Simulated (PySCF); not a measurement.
Predicted microwave data (PBE0/pcSseg-1 in PySCF (dipole) on a GFN2-xTB geometry, gas phase) for one isomer of C8H11O2P:

- Rotational constants: A = 1671, B = 767.6, C = 609.7 MHz
- Dipole components: |μa| = 1.55 D, |μb| = 2.50 D, |μc| = 0.54 D
- Inertial defect: -131.94 u·Å²
- κ: -0.70

Question: Which candidate fits, each taken in the one conformer that was computed?
A. `[CH3:1][C:2](=[O:3])[CH2:4][P:5]([CH3:6])[c:7]1[cH:8][cH:9][o:10][cH:11]1` with C1–C2–C4–P5 -76°, C2–C4–P5–C6 -70°, C4–P5–C7–C8 135°
B. `[CH3:1][C:2]#[C:3][P:4]1(=[O:5])[CH2:6][CH2:7][C:8](=[O:9])[CH2:10][CH2:11]1` with C3–P4–C6–C7 168°, P4–C6–C7–C8 -63°, C6–C7–C8–O9 -113°, C7–C8–C10–C11 -66°
C. `[CH3:1][c:2]1[cH:3][cH:4][cH:5][cH:6][c:7]1[P@@:8]([CH3:9])(=[O:10])[OH:11]` with C6–C7–P8–C9 -121°, C7–P8–O11–H -116°
D. `[CH3:1][C:2]([CH3:3])([CH3:4])[c:5]1[o:6][c:7]([CH:8]=[O:9])[cH:10][p:11]1` with O6–C7–C8–O9 180°
E. `[CH3:1][C:2]([CH3:3])([CH3:4])[c:5]1[o:6][cH:7][c:8]([CH:9]=[O:10])[p:11]1` with C7–C8–C9–O10 0°

Answer: C. It is Cc1ccccc1[P@@](C)(=O)O, an asymmetric top, point group C1. The candidates at the same level (rigid rotor, commonest isotopes):

| SMILES | A (MHz) | B (MHz) | C (MHz) | μa (D) | μb (D) | μc (D) | Δ (u·Å²) | point group | rotor |
| --- | --- | --- | --- | --- | --- | --- | --- | --- | --- |
| CC#CP1(=O)CCC(=O)CC1 | 2001 | 515.5 | 505.6 | 3.54 | 2.36 | 0.00 | -233.31 | near Cs | – |
| Cc1ccccc1[P@@](C)(=O)O | 1671 | 767.6 | 609.7 | 1.55 | 2.50 | 0.54 | -131.94 | C1 | asymmetric top |
| CC(C)(C)c1oc(C=O)cp1 | 1848 | 620.5 | 516.8 | 3.85 | 0.87 | 0.00 | -109.93 | Cs | asymmetric top |
| CC(=O)CP(C)c1ccoc1 | 2271 | 502.4 | 460.5 | 1.63 | 0.68 | 0.88 | -131.02 | C1 | near-prolate asymmetric top |
| CC(C)(C)c1occ(C=O)p1 | 2350 | 557.3 | 499.6 | 3.77 | 0.04 | 0.01 | -110.43 | near Cs | near-prolate asymmetric top |

`CC(=O)CP(C)c1ccoc1` has A 36 % too high; `CC#CP1(=O)CCC(=O)CC1` has B 33 % too low; `CC(C)(C)c1oc(C=O)cp1` has B 19 % too low; `CC(C)(C)c1occ(C=O)p1` has A 41 % too high. No structure here is proved a minimum.

Cost: 5 timed runs behind this (PBE0/pcSseg-1 NMR shielding; inputs of 22 atoms) needed 69 s to 3 min of wall time each (median 2.4 min), on one thread of Arm Neoverse V1 (where recorded). Some hosts were shared with other jobs.
